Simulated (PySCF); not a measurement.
Screening by computed properties: pick the candidate that meets the target.

All species are isolated and taken at one optimised geometry, non-relativistic unless stated; the electronic structure was computed with PySCF and density fitting.

Dipoles, sizes and rotational constants follow the conformer. The torsions of the flexible species, by atom-mapped SMILES:
- `[F:1][CH2:2][c:3]1[cH:4][cH:5][c:6]([Cl:7])[o:8]1`: F1–C2–C3–C4 -100°
- `[CH3:1][CH2:2][C:3]([CH3:4])=[Se:5]`: C1–C2–C3–C4 83°
- `[O:1]=[C:2]([OH:3])[OH:4]`: H–O3–C2–O1 0°, H–O4–C2–O1 0°
- `[CH2:1]=[CH:2][Se:3][CH2:4][CH3:5]`: C1–C2–Se3–C4 -4°, C2–Se3–C4–C5 -77°

Task: Wanted: smallest rotational constant below 1 GHz (PBE0-D3(BJ)/def2-SVP) and static isotropic polarisability below 77 au (CAM-B3LYP/def2-SVPD), at PBE0-D3(BJ)/def2-SVP geometries. Which candidate meets both?
A. `C=C[Se]CC`
B. `CCC(C)=[Se]`
C. `O=C(O)O`
D. `FCc1ccc(Cl)o1`

Result: D. Computed values:
| species | smallest rotational constant | static isotropic polarisability |
| --- | --- | --- |
| FCc1ccc(Cl)o1 | 0.809 GHz | 75.9 au |
| CCC(C)=[Se] | 1.513 GHz | 80.4 au |
| C=C[Se]CC | 1.784 GHz | 78.7 au |
| O=C(O)O | 5.882 GHz | 25.7 au |

Wall-clock times with 6 to 13 atoms in the input: PBE0-D3(BJ)/def2-SVP geometry optimisation (4 runs), 13 s to 2.1 min each; TDDFT CAM-B3LYP/def2-SVPD (4 runs), 26 to 71 s each. They ran on one thread of various Arm Neoverse and Intel Xeon processors (where recorded). This isn't a like-for-like benchmark. Some hosts were shared with other jobs.
